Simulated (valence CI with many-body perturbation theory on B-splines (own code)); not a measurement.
Results of a calculation; reference values are marked as such.
# Hyperfine factors and g values of Rn XLVIII

Method: valence CI with perturbative core correlation (CI+MBPT): three valence electrons over a frozen Dirac-Fock core [Kr], a basis of 9 s, 9 p, 10 d, 8 f, 5 g, 3 h, 1 i functions for each j, with the one-electron correlation potential Σ1 (screened to all orders), the two-electron term Σ2, the three-electron term Σ3, Breit, model QED; selected single and double excitations, second order for the rest (own B-spline code, finite nucleus).

No measured spectrum was set against this ion. As an estimate, large intervals hold to a few tenths of a per cent, small ones and those within an open d or f shell to about a per cent. Only levels of the ground parity were solved; by the run's estimate the other parity begins above the list, which can be wrong where configurations are misplaced.

A/g_I is the dipole constant over the nuclear g factor μ/I (μ in nuclear magnetons, uniformly magnetised nucleus), B/Q the quadrupole constant per barn. Both hold the static response of the core; the bare values leave it out. Large factors of s and p1/2 electrons are usually good to 5 to 10 %; those of open d and f shells near neutrality can be off by tens of per cent, and small factors of p3/2, d and f electrons come from cancelling terms and can be off by a factor of two or in sign, in half-filled shells by more. B is blank for J = 1/2, where it vanishes, and for nearly pure S terms. Energies count from the lowest level.

Levels are named by their leading jj configuration (3d3/2^4 stands for four electrons in 3d with j = 3/2), which in mixed levels can hold well under half, so a name can repeat and another be missing. Letters in brackets count levels of one name in rising energy.

```
                    Level  E (cm⁻¹)      g  A/g_I (MHz)  A/g_I bare  B/Q (MHz/b)  B/Q bare
          (4d3/2^3) J=3/2         0  0.735        52000       50500       -34900    -33900
(4d3/2^2 4d5/2) J=5/2 [a]    299630  1.058        28900       28800       -18600    -18100
    (4d3/2^2 4d5/2) J=3/2    321610  1.168        22800       23100        -5750     -5560
    (4d3/2^2 4d5/2) J=7/2    340980  1.037        31800       31600        14900     14300
    (4d3/2^2 4d5/2) J=9/2    341130  1.033        32900       32600        38800     37400
    (4d3/2^2 4d5/2) J=1/2    343060  1.804       -25600      -22600                       
(4d3/2^2 4d5/2) J=5/2 [b]    432590  1.227        18900       19400        59500     57500
(4d3/2 4d5/2^2) J=7/2 [a]    633970  1.130        22700       22800        -5630     -5500
    (4d3/2 4d5/2^2) J=9/2    654100  1.133        24300       24400         9550      9070
(4d3/2 4d5/2^2) J=3/2 [a]    670240  1.108        27600       27700       -33400    -32300
    (4d3/2 4d5/2^2) J=1/2    682110  1.521       -12200      -10400                       
(4d3/2 4d5/2^2) J=5/2 [a]    684960  1.314         6520        7440        39300     37900
   (4d3/2 4d5/2^2) J=11/2    691330  1.085        27700       27600        71000     68700
(4d3/2 4d5/2^2) J=5/2 [b]    721920  1.086        29700       29700       -14200    -13700
(4d3/2 4d5/2^2) J=7/2 [b]    723440  1.084        28700       28700        14300     14000
(4d3/2 4d5/2^2) J=3/2 [b]    800470  0.869        47200       46200        46500     45000
          (4d5/2^3) J=9/2    987660  1.169        19300       19600         4060      3940
          (4d5/2^3) J=3/2   1037500  1.153        20000       20300         2000      1910
          (4d5/2^3) J=5/2   1077200  1.171        19400       19700         3780      3660
```

Timing: the calculation behind this took 66 s of wall time on one thread of Arm Neoverse V1. The host was shared, so the time is rough.
